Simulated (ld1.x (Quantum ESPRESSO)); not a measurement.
## titanium (Ti): PAW pseudisation with LDA (PZ), scalar-relativistic reference atom.

ld1.x (Quantum ESPRESSO) 7.5 was run on this input:

```
&input
   title='Ti', zed=22., rel=1, dft='PZ', iswitch=3,
   config='[Ar] 3d2 4s2 4p0',
   nld=3, rlderiv=2.75, eminld=-5.0, emaxld=5.0, deld=0.02
 /
 &inputp
   pseudotype=3, lpaw=.true., tm=.true., lloc=-2, rcloc=0.50,
   nlcc=.true., new_core_ps=.true.,
   which_augfun='BESSEL', rmatch_augfun=0.25,
   file_pseudopw='Ti.UPF', file_wfcaegen='ae.wfc', file_wfcncgen='nc.wfc', file_beta='beta', file_chi='chi', file_wfcusgen='us.wfc'
 /
6
4S  1  0   2.00   0.00  1.85  2.55  0.0
4S  1  0   0.00   1.50  1.85  2.55  0.0
3P  2  1   6.00   0.00  0.30  0.35  0.0
4P  3  1   0.00   0.00  0.30  0.35  0.0
3D  3  2   2.00   0.00  1.75  2.25  0.0
3D  3  2   0.00   0.35  1.75  2.25  0.0
 &test
   configts(1)='3p6 3d2 4s2 4p0'
 /
```

Command:

```bash
ld1.x < Ti.in > Ti.out
```

Resulting log (shortened: banner, matrices, multipoles, cross overlaps and the repeated all-electron block are left out):

```
[... start of the log left out ...]

     s(1S/1S) =  1.000000  <r> =   0.0697  <r2> =    0.0065  r(max) =   0.0455
     s(2S/2S) =  1.000000  <r> =   0.3259  <r2> =    0.1256  r(max) =   0.2682
     s(2P/2P) =  1.000000  <r> =   0.2904  <r2> =    0.1040  r(max) =   0.2196
     s(3S/3S) =  1.000000  <r> =   1.0090  <r2> =    1.1763  r(max) =   0.8685
     s(3P/3P) =  1.000000  <r> =   1.0878  <r2> =    1.3976  r(max) =   0.9016
     s(3D/3D) =  1.000000  <r> =   1.6119  <r2> =    3.5379  r(max) =   0.9719
     s(4S/4S) =  1.000000  <r> =   3.4831  <r2> =   14.0025  r(max) =   2.8834
     s(4P/4P) =  1.000000  <r> =   4.7748  <r2> =   26.8068  r(max) =   3.7960

     ------------------------ End of All-electron run ------------------------

     --------------------- Generating PAW atomic setup --------------------

      Generating local potential from pseudized AE potential:
      Matching radius rcloc =   0.5000
      Enforcing V''(0)=0 (lloc=-2)

      Local pseudo, rcloc= 0.501 Estimated cut-off energy=   118.54 Ry

      Computing core charge for nlcc:

       r > 0.54 : true rho core
      Core charge pseudized with two Bessel functions
      Integrated core pseudo-charge :   7.41
      Wfc-us  4S rcutus= 2.545  Estimated cut-off energy=    18.76 Ry
      Wfc-us  4S rcutus= 2.545  Estimated cut-off energy=     9.73 Ry
      Wfc-us  3P rcutus= 0.353  Estimated cut-off energy=   879.10 Ry
      l=   1 integral=    0.000002928 r(ikk)     0.533368644

 %%%%%%%%%%%%%%%%%%%%%%%%%%%%%%%%%%%%%%%%%%%%%%%%%%%%%%%%%%%%%%%%%%%%%%%%%%%%%%
     Error in routine compute_chi (1):
     chi too large beyond r_c
 %%%%%%%%%%%%%%%%%%%%%%%%%%%%%%%%%%%%%%%%%%%%%%%%%%%%%%%%%%%%%%%%%%%%%%%%%%%%%%

     stopping ...
```

The run stopped because the function χ = (ε − T − V_loc)φ does not vanish beyond the cutoff radius.

The run took about 0.12 s on one core of a shared server CPU.
